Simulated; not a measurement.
Species: SrF$_{2}$, charge 1, doublet. SrF2+ (parent SMILES [F][Sr][F], doublet).
B3LYP-D3(BJ)/def2-TZVP minimum from the program:
```
F
F 1 2.0044
Sr 1 2.2164 2 63.12
```
Charge +1, spin multiplicity 2.

Total energies in def2-SVP, 15 correlated electrons, 6 frozen orbitals. Radicals and triplets start from unrestricted determinants; spin-orbit coupling is neglected. Cores are frozen in correlated methods (noble-gas shells, and filled d and f shells in the p block). Past Kr the def2 sets carry scalar-relativistic core potentials. The UHF reference of F2Sr+ (parent SMILES [F][Sr][F], doublet) is spin-contaminated (<S^2> up to 0.05 over the pure value in the sets run). The determinant of F2Sr+ (parent SMILES [F][Sr][F], doublet) is a saddle point of the SCF energy; a lower one exists, which strains HF and MP2. The spin of F2Sr+ (parent SMILES [F][Sr][F], doublet) was assumed. The determinant used is not the lowest in HF energy, but it gives a lower CCSD energy than the lower-lying HF minimum does.

```json
[
 {"method": "HF", "program": "unnamed code", "energy (Eh)": "-228.84706", "minus CCSDT(Q) (mEh)": "402.47"},
 {"method": "MP2", "program": "unnamed code", "energy (Eh)": "-229.23149", "minus CCSDT(Q) (mEh)": "18.05"},
 {"method": "CCSD", "program": "unnamed code", "energy (Eh)": "-229.24085", "minus CCSDT(Q) (mEh)": "8.69"},
 {"method": "CCSD(T)", "program": "unnamed code", "energy (Eh)": "-229.24720", "minus CCSDT(Q) (mEh)": "2.33"},
 {"method": "CCSDT(Q)", "program": "unnamed code", "energy (Eh)": "-229.24953", "minus CCSDT(Q) (mEh)": "0.00"}
]
```

Rough core times of the program's runs on a shared machine: CCSD(T) 40 s, CCSDT(Q) 4 min.
